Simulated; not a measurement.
`[CH3][Ge]([F])([SiH3])[Cl]` + `NC(=O)S` → `O=C(S)N[SiH3]` + `[CH3][GeH]([F])[Cl]`  (cleavage of the Si–Ge bond)

Isolated molecules relaxed with PBE0-D4/def2-TZVP; ΔE leaves out vibrations. CCSD(T)/CBS is the MP2 limit (def2-TZVPP, def2-QZVPP) plus CCSD(T) − MP2 in def2-TZVPP, frozen cores. For Ge outer-core shells are correlated without core-valence functions, which leaves a few kJ/mol of doubt a bond. Scalar relativity is left out up to krypton. One conformer a species, not always the lowest.

```
                     species  CCSD(T)/def2-TZVPP energy (Eh)
`[CH3][Ge]([F])([SiH3])[Cl]`                     -2965.87006
                   `NC(=O)S`                      -567.38752
             `O=C(S)N[SiH3]`                      -857.66290
       `[CH3][GeH]([F])[Cl]`                     -2675.60934
```

**Question.** Work out ΔE.

**Answer.** ΔE = (-857.66290) + (-2675.60934) − (-2965.87006) − (-567.38752) = -0.01466 Eh = -38.5 kJ/mol. CCSD(T)/CBS gives -36.7 kJ/mol.

Largest T1 diagnostic among the species: 0.015.

From PBE to PBE0 (25 % exact exchange), in def2-TZVPP and without D4, ΔE moves by −6.7 kJ/mol. In def2-TZVPP, CCSD(T) changes the Hartree–Fock value by +10.4 kJ/mol (the triples alone add +1.0 kJ/mol) and MP2 changes it by +5.7 kJ/mol.

Wall-clock times of runs on species here: CCSD(T)/def2-TZVPP single point (4 runs), 3.7 s to 2.2 min each. They ran on 2 to 4 threads of various AMD EPYC and Arm Neoverse processors (where recorded), plus one NVIDIA H100 GPU for one of the runs. Some shared hosts and GPUs; development build.
